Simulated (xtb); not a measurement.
C6H13N2, charge -1, singlet, at a GFN2-xTB geometry (a state made from the parent by changing its charge); xtb 6.7.1 with GFN0-xTB.

The xtb input:
```
$ xtb coord --gfn 0 --chrg -1 --json

# file coord
$coord
      5.2198663379      -0.7610227948       0.6191784023  c
      2.7766958586       0.7588123633      -0.0147709876  c
      2.5193651059       2.9914405371      -0.3804079916  n
      0.7103691585      -1.2948144324      -0.1557786849  n
     -1.8840782624      -0.4496454781      -0.1015758972  c
     -2.2956140872       1.2704239641      -2.3877099655  c
     -2.4949638473       1.0634101175       2.3169356403  c
     -3.6502615196      -2.7639466135      -0.2495376167  c
      5.1609804310      -1.4779158359       2.5590865633  h
      6.8542386279       0.4783598288       0.4310917502  h
      5.4305040746      -2.3613756304      -0.6653186546  h
      1.0153239008      -2.5584357038       1.2632094055  h
     -4.1723647476       2.1193934601      -2.3650792480  h
     -0.8110949246       2.7092140978      -2.2458461277  h
     -2.0408159455       0.2098043863      -4.1306630652  h
     -4.4281161806       1.7768987980       2.2973489881  h
     -1.1729423853       2.6367815568       2.3852954247  h
     -2.2346712890      -0.1085532763       3.9943639417  h
     -3.1914841667      -3.8850537356      -1.9121096093  h
     -5.6185690138      -2.1664056508      -0.3702428146  h
     -3.4289947160      -3.9572839436       1.4170522928  h
$end
```

Output, abridged:

```
   ID    Z sym.   atoms
    1    6 c      1, 2, 5-8
    2    7 n      3, 4
    3    1 h      9-21

           -------------------------------------------------
          |                Calculation Setup                |
           -------------------------------------------------

           -------------------------------------------------
          |                 G F N 0 - x T B                 |
           -------------------------------------------------

          ...................................................
          :                      SETUP                      :
          :.................................................:
          :  # basis functions                  58          :
          :  # atomic orbitals                  58          :
          :  # shells                           42          :
          :  # electrons                        48          :
          :  electronic temp.          300.0000000     K    :
          :  accuracy                    1.0000000          :
          :  -> integral cutoff          0.2500000E+02      :
          :  -> integral neglect         0.1000000E-07      :
          ...................................................

         :::::::::::::::::::::::::::::::::::::::::::::::::::::
         ::                     SUMMARY                     ::
         :::::::::::::::::::::::::::::::::::::::::::::::::::::
         :: total energy             -27.310793720822 Eh    ::
         :: gradient norm              0.119576579670 Eh/a0 ::
         :: HOMO-LUMO gap              4.176653472139 eV    ::
         ::.................................................::
         :: H0 energy                -26.326761390379 Eh    ::
         :: repulsion energy           0.370622880288 Eh    ::
         :: electrostat energy        -1.312237487957 Eh    ::
         :: -> Gsolv                   0.000000000000 Eh    ::
         ::    -> Gsasa                0.000000000000 Eh    ::
         ::    -> Gshift               0.000000000000 Eh    ::
         :: dispersion energy         -0.008459546358 Eh    ::
         :: short-range corr.         -0.033958176415 Eh    ::
         :: add. restraining           0.000000000000 Eh    ::
         :: total charge              -1.000000000000 e     ::
         :::::::::::::::::::::::::::::::::::::::::::::::::::::

           -------------------------------------------------
          |                Property Printout                |
           -------------------------------------------------

    * Orbital Energies and Occupations

         #    Occupation            Energy/Eh            Energy/eV
      -------------------------------------------------------------
         1        2.0000           -0.6975892             -18.9824
       ...           ...                  ...                  ...
        12        2.0000           -0.5405974             -14.7104
        13        2.0000           -0.5336492             -14.5213
        14        2.0000           -0.5258469             -14.3090
        15        2.0000           -0.5223381             -14.2135
        16        2.0000           -0.5181331             -14.0991
        17        2.0000           -0.5118744             -13.9288
        18        2.0000           -0.5012124             -13.6387
        19        2.0000           -0.4946477             -13.4601
        20        2.0000           -0.4890802             -13.3085
        21        2.0000           -0.4842415             -13.1769
        22        2.0000           -0.4768298             -12.9752
        23        2.0000           -0.4358569             -11.8603
        24        2.0000           -0.4089998             -11.1295 (HOMO)
        25                         -0.2555106              -6.9528 (LUMO)
        26                         -0.1565622              -4.2603
        27                         -0.1491724              -4.0592
        28                         -0.1463460              -3.9823
[...]
        58                          0.6246418              16.9974
      -------------------------------------------------------------
                  HL-Gap            0.1534892 Eh            4.1767 eV
             Fermi-level            0.0000000 Eh            0.0000 eV

     #   Z          covCN         q      C6AA      α(0)
     1   6 c        3.749    -0.475    35.060     8.546
     2   6 c        2.781     0.862    15.182     6.362
     3   7 n        0.912    -1.087    57.792    11.003
     4   7 n        2.680    -0.967    48.891    10.469
     5   6 c        3.831     0.579    14.558     5.496
     6   6 c        3.761    -0.468    34.816     8.513
     7   6 c        3.756    -0.475    35.034     8.541
     8   6 c        3.756    -0.428    33.557     8.359
     9   1 h        0.924     0.062     2.180     2.309
    10   1 h        0.925     0.096     1.818     2.108
    11   1 h        0.924     0.088     1.895     2.153
    12   1 h        0.860     0.277     0.786     1.389
    13   1 h        0.925     0.060     2.194     2.316
    14   1 h        0.924     0.256     0.855     1.446
    15   1 h        0.925     0.102     1.764     2.077
    16   1 h        0.924     0.064     2.149     2.293
    17   1 h        0.925     0.178     1.220     1.727
    18   1 h        0.924     0.075     2.027     2.227
    19   1 h        0.925     0.086     1.917     2.165
    20   1 h        0.924     0.051     2.313     2.378
    21   1 h        0.924     0.062     2.175     2.306

 Mol. C6AA /au·bohr⁶  :       3964.242506
 Mol. C8AA /au·bohr⁸  :      87655.300501
 Mol. α(0) /au        :         94.182352

Wiberg/Mayer (AO) data.
largest (>0.10) Wiberg bond orders for each atom

 ---------------------------------------------------------------------------
     #   Z sym  total        # sym  WBO       # sym  WBO       # sym  WBO
 ---------------------------------------------------------------------------
     1   6 c    3.979 --    10 h    0.978    11 h    0.975     9 h    0.970
                             2 c    0.965
     2   6 c    3.869 --     3 n    1.980     1 c    0.965     4 n    0.898
     3   7 n    2.276 --     2 c    1.980     4 n    0.133
     4   7 n    3.038 --     5 c    0.970    12 h    0.960     2 c    0.898
                             3 n    0.133
     5   6 c    3.950 --     6 c    1.004     8 c    0.999     7 c    0.993
                             4 n    0.970
     6   6 c    3.983 --     5 c    1.004    13 h    0.983    15 h    0.980
                            14 h    0.966
     7   6 c    3.980 --     5 c    0.993    16 h    0.982    18 h    0.981
                            17 h    0.979
     8   6 c    3.980 --     5 c    0.999    20 h    0.981    19 h    0.981
                            21 h    0.981
     9   1 h    0.981 --     1 c    0.970
    10   1 h    0.984 --     1 c    0.978
    11   1 h    0.983 --     1 c    0.975
    12   1 h    0.964 --     4 n    0.960
    13   1 h    0.977 --     6 c    0.983
    14   1 h    0.998 --     6 c    0.966
    15   1 h    0.980 --     6 c    0.980
    16   1 h    0.977 --     7 c    0.982
    17   1 h    0.984 --     7 c    0.979
    18   1 h    0.979 --     7 c    0.981
    19   1 h    0.981 --     8 c    0.981
    20   1 h    0.978 --     8 c    0.981
    21   1 h    0.978 --     8 c    0.981
 ---------------------------------------------------------------------------

Topologies differ in total number of bonds
Writing topology from bond orders to xtbtopo.mol

 dipole moment from electron density (au)
     X       Y       Z
  -2.2477  -3.6004   1.0966  total (Debye):   11.143

           -------------------------------------------------
          | TOTAL ENERGY              -27.310793720822 Eh   |
          | GRADIENT NORM               0.119576579670 Eh/α |
          | HOMO-LUMO GAP               4.176653472139 eV   |
           -------------------------------------------------

normal termination of xtb
```
